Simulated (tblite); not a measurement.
Calculated harmonic vibrations of the isolated species, GFN2-xTB (tblite), most abundant isotopes, no scaling. Against measured fundamentals such values can be off by several per cent, at times by over 20. Modes of hydrogen on silicon can be 10 to 20 % off. One conformer each. Open shells enter through the occupations alone, without spin polarisation, and single modes of such species can be off by tens of per cent. Thermal functions are those of the rigid rotor and harmonic oscillator, without mixing of conformers.

Question: Order these by their zero-point energy, highest first (kJ/mol).
A. `C[Si@@](N)([SiH3])CC(F)(F)F`
B. `O=[C][C@@H](CF)C(Cl)(Cl)Cl` [radical]
C. `[SiH2]1C[C@]2(SC1)[C@@H]([C@@H]2F)C`
D. `F[C@@H]1[C@@H]([SiH3])[C@]12CCCS2`
E. `[C@H]([Si@](N)(C#N)C[SiH3])(C)[SiH3]`
F. `[SiH3]CC[SiH2]P([SiH3])[SiH3]`

Answer: E (431.4), C (398.6), D (394.9), F (381.3), A (334.4), B (161.6).

```tsv
SMILES	atoms	mass (u)	symmetry number	modes under 300 cm⁻¹	ZPE (kJ/mol)	S translation (J/(mol K))	S rotation	S vibration	S spin	S	Cp
C[C@@H]([SiH3])[Si@](N)(C#N)C[SiH3]	23	174.05	1	14	431.4	173.2	129.6	225.3	0.0	528.1	242.5
C[C@@H]1[C@H](F)[C@]12C[SiH2]CS2	20	162.03	1	7	398.6	172.3	125.2	126.7	0.0	424.2	177.2
F[C@@H]1[C@@H]([SiH3])[C@]12CCCS2	20	162.03	1	8	394.9	172.3	125.9	127.7	0.0	425.9	173.7
[SiH3]CC[SiH2]P([SiH3])[SiH3]	22	182.00	1	12	381.3	173.8	130.9	224.3	0.0	529.0	237.4
C[Si@@](N)([SiH3])CC(F)(F)F	19	173.03	1	11	334.4	173.1	127.0	191.5	0.0	491.6	210.9
O=[C][C@@H](CF)C(Cl)(Cl)Cl	12	190.92	1	10	161.6	174.4	127.8	135.7	5.8	443.6	152.0
```

Entropies and Cp are for 298.15 K and 1 bar.

Run times: 6 timed runs behind this (GFN2-xTB harmonic vibrations; inputs of 12 to 23 atoms) took 0.45 to 2.5 s of wall time each (median 1.2 s), on one thread of Arm Neoverse N1 or Arm Neoverse V2. The hosts were shared with other jobs.
